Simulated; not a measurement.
Species: Cu+. Configuration: [Ar] 3d10.

Method: scalar-relativistic Kohn-Sham, SCAN, spin-polarised, spherical densities, finite nucleus; meta-GGA in the generalised Kohn-Sham scheme; Fermi nuclear charge, rms radius 3.8823 fm; computed with a radial shooting solver on a logarithmic mesh with Libxc functionals.

Energy parts (eV):
| part | energy |
|---|---|
| total | -45033.807 |
| kinetic | 45704.915 |
| electron-nucleus | -108204.885 |
| Hartree | 19311.456 |
| exchange-correlation | -1845.293 |

Orbitals (lengths in bohr, moments of r in powers of bohr; r(max) is where P^2 peaks):
orbital  occ.  eigenvalue (eV)   r(max)     <r^2>
1s          2        -8887.356  0.03412  0.003658
2s          2        -1081.776   0.1963   0.06506
2p          6        -932.8590   0.1583   0.05224
3s          2        -127.3798   0.6139    0.5859
3p          6         -83.1588   0.6210    0.6655
3d         10         -13.6712   0.6069     1.396

The highest occupied level is 3d at -13.671 eV. The electron density at the nucleus is 2.238e+04 e/bohr^3 (large components only). For comparison, the ionisation energy in NIST's Atomic Spectra Database is 20.292 eV (measured). In exact Kohn-Sham theory the highest level is minus the ionisation energy, but local and semilocal functionals leave it too shallow, through self-interaction and a potential that decays too fast; potentials with the right tail come closer. The density falls to 0.001 e/bohr^3 at r = 3.29 bohr. Summed over all electrons, <r^2> = 19.58 bohr^2, which gives a Langevin (diamagnetic) susceptibility term of -15.5 x 10^-6 cm^3/mol.

Time and hardware: the run behind this took 0.21 s of wall time on one thread (processor not recorded).
